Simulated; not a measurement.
Species: Pu38+. Configuration: [Kr] 4d10 4f8 5p2 (not the ground configuration). Method: Dirac Kohn-Sham, PBEsol, spin-unpolarised, spherical densities, point nucleus; open shells are shared between the two j in proportion to 2j + 1; computed with a radial shooting solver on a logarithmic mesh with Libxc functionals.

Spin-orbit splittings of the eigenvalues, e(l+1/2) - e(l-1/2), with zeta = 2 splitting/(2l+1) and mean radii in bohr:

shell,occ.,splitting (eV),zeta (eV),<r> j=l-1/2,<r> j=l+1/2
2p,6,4264,2843,0.04412,0.05463
3p,6,995.2,663.5,0.1332,0.1518
3d,10,199.7,79.90,0.1307,0.1362
4p,6,285.1,190.0,0.2970,0.3294
4d,10,54.56,21.82,0.3206,0.3296
4f,8,15.76,4.503,0.3055,0.3096
5p,2,102.8,68.52,0.5599,0.6050

Cost: the calculation behind this took 0.18 s of wall time on one thread (processor not recorded).
